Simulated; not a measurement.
Reactions of CH9NSiSn (`N[CH]([SiH3])[SnH3]`).

Calculated with an electronic-structure code (gas phase, PBE0-D4/def2-TZVP geometries, no zero-point term in ΔE). CCSD(T)/CBS is the MP2 limit (def2-TZVPP, def2-QZVPP) plus CCSD(T) − MP2 in def2-TZVPP, frozen cores. This one scheme is used for every species, atoms too. For atomizations the MP2-based limit and the directly extrapolated one differ by several kJ/mol either way, and by 10 to 25 for some Ge, Se and Sn compounds, so smaller differences from it don't rank the levels. Functionals use def2-TZVPP. B3LYP here is the variant with VWN-RPA as its local correlation; programs differ in this. Open shells (•) are unrestricted, without spin–orbit coupling. Spin–orbit coupling would lower the free atoms: a little for C, Si; strongly for Sn. def2 core potentials past Kr. Bonds to Ge, Mg, Sc, Sn are less sure, by a few kJ/mol each and by 10 to 20 or more in all where they break to atoms, as the def2 sets lack core-valence functions. Scalar relativity is left out up to krypton. Each species was taken in one conformer, which may not be the lowest.

| reaction | B3LYP-D4 (kJ/mol) | MP2/CBS(def2) (kJ/mol) |
| --- | --- | --- |
| `N[CH]([SiH3])[SnH3]` → `N[CH2][SnH3]` + `[SiH2]` | 225 | 253 |
| `N[CH]([SiH3])[SnH3]` + `N[SiH](O)[SiH3]` → `N[SiH]([SiH3])O[SiH3]` + `N[CH2][SnH3]` | -114 | -109 |
| `N[CH]([SiH3])[SnH3]` + `OCO` → `OC[O][SnH3]` + `NC[SiH3]` | -31 | -24 |
| `N[CH]([SiH3])[SnH3]` + H–F → `NC(F)[SiH3]` + `[SnH4]` | 17 | 58 |
| `N[CH]([SiH3])[SnH3]` + `[OH][Sc]([Cl])[Cl]` → `[SiH3][O][Sc]([Cl])[Cl]` + `N[CH2][SnH3]` | -115 | -114 |
| `N[CH]([SiH3])[SnH3]` → C• + 9 H• + N• + Si• + Sn• | 3899 | 3882 |
| `N[CH]([SiH3])[SnH3]` + `[NH2][AlH][OH]` → `[OH][AlH][NH][SiH3]` + `N[CH2][SnH3]` | -59 | -57 |
| `N[CH]([SiH3])[SnH3]` + `[NH2][GeH3]` → `[NH2][GeH2][SnH3]` + `NC[SiH3]` | -69 | -61 |
| `N[CH]([SiH3])[SnH3]` + `[OH][Mg][O][SiH3]` → `[SiH3][O][Mg][O][SiH3]` + `N[CH2][SnH3]` | -126 | -128 |
| `N[CH]([SiH3])[SnH3]` + `CCS` → `CC[S][SnH3]` + `NC[SiH3]` | -80 | -79 |

Task: Give the CCSD(T)/CBS values in the same order. (Estimate.)

Result: The calculation gave: 231, -109, -27, 43, -115, 3915, -57, -63, -129, -77 kJ/mol.

Largest T1 diagnostic: 0.015, for `[OH][Sc]([Cl])[Cl]`.

Wall-clock times of runs on species here (2 to 14 atoms): PBE0-D4/def2-TZVPP single point (21 runs), 0.15 to 5.5 s each on 2 to 4 threads, plus one NVIDIA H100 GPU for one of the runs; B3LYP-D4/def2-TZVPP single point (21 runs), 0.25 to 8 s each on 2 to 4 threads, plus one NVIDIA H100 GPU for one of the runs; PBE0-D4/def2-TZVP relaxation (21 runs), 0.76 to 60 s each on 2 to 4 threads, plus one NVIDIA H100 GPU for one of the runs; PBE0-D4/def2-TZVP vibrational analysis (17 runs), 0.9 s to 3.7 min each on 2 to 4 threads. They ran on various AMD EPYC, Arm Neoverse and Intel Xeon processors (where recorded). Some hosts and some GPUs were shared, and the program was a development build.
